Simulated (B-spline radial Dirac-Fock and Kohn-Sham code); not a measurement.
## Form factor and incoherent scattering function of La³⁸⁺

System: lanthanum as La³⁸⁺, configuration [Ar] 3d1.

Input file task.json (cfg lists n, l and occupation; rrms is the nuclear radius in fm):

```json
{"items": [{
  "Z": 57,
  "q": 38,
  "cfg": [[1, 0, 2], [2, 0, 2], [2, 1, 6], [3, 0, 2], [3, 1, 6], [3, 2, 1]],
  "A": 139,
  "rrms": 4.855,
  "do": ["scatter"],
  "s": [0.0, 0.07, 0.09, 0.11, 0.14, 0.17, 0.21, 0.26, 0.33, 0.41, 0.5, 0.63, 0.78, 0.97, 1.2, 1.49, 1.85, 2.3, 2.85, 3.54, 4.39, 5.45, 6.77],
  "pz": [0, 0.1, 0.2, 0.3, 0.4, 0.5, 0.6, 0.8, 1.0, 1.2, 1.4, 1.6, 1.8, 2.0, 2.5, 3.0, 4.0, 5.0, 7.0, 10.0, 15.0, 20.0, 30.0, 40.0, 60.0, 100.0],
  "hv_scatter": [1000, 2000, 5000, 17479.3, 20000, 30000, 50000, 100000]
}]}
```

Command: `python xray_run.py task.json out`

Calculated with an atomic code on a B-spline grid, using relativistic Hartree-Fock (Dirac-Fock) wave functions, averaged over the configuration. f₀ is the Fourier transform of the spherical electron density, S the Waller-Hartree incoherent function, and s = sin θ/λ. The electron scattering factor follows from the Mott-Bethe formula f_e = 0.023934 Å⁻¹·(Z − f₀)/s².

| s (Å⁻¹) | f₀ | S | f_e (Å) |
| --- | --- | --- | --- |
| 0 | 19.000 | 0.000 | – |
| 0.07 | 18.972 | 0.029 | 185.746 |
| 0.09 | 18.954 | 0.048 | 112.418 |
| 0.11 | 18.932 | 0.072 | 75.300 |
| 0.14 | 18.890 | 0.116 | 46.538 |
| 0.17 | 18.837 | 0.171 | 31.605 |
| 0.21 | 18.753 | 0.260 | 20.758 |
| 0.26 | 18.623 | 0.395 | 13.587 |
| 0.33 | 18.399 | 0.627 | 8.484 |
| 0.41 | 18.084 | 0.949 | 5.541 |
| 0.5 | 17.663 | 1.373 | 3.766 |
| 0.63 | 16.945 | 2.079 | 2.415 |
| 0.78 | 15.992 | 2.984 | 1.613 |
| 0.97 | 14.666 | 4.190 | 1.077 |
| 1.2 | 13.008 | 5.627 | 0.731 |
| 1.49 | 11.041 | 7.270 | 0.495 |
| 1.85 | 9.027 | 8.971 | 0.335 |
| 2.3 | 7.286 | 10.615 | 0.225 |
| 2.85 | 6.036 | 12.094 | 0.150 |
| 3.54 | 5.066 | 13.467 | 0.099 |
| 4.39 | 4.053 | 14.756 | 0.066 |
| 5.45 | 2.931 | 15.910 | 0.044 |
| 6.77 | 1.988 | 16.812 | 0.029 |

f₀ starts at the number of electrons, 19, and has fallen to half at s ≈ 1.77 Å⁻¹. The sum of ⟨r²⟩ over the electrons is 0.7680 bohr². For an ion f_e diverges as s goes to zero, because of the net charge.
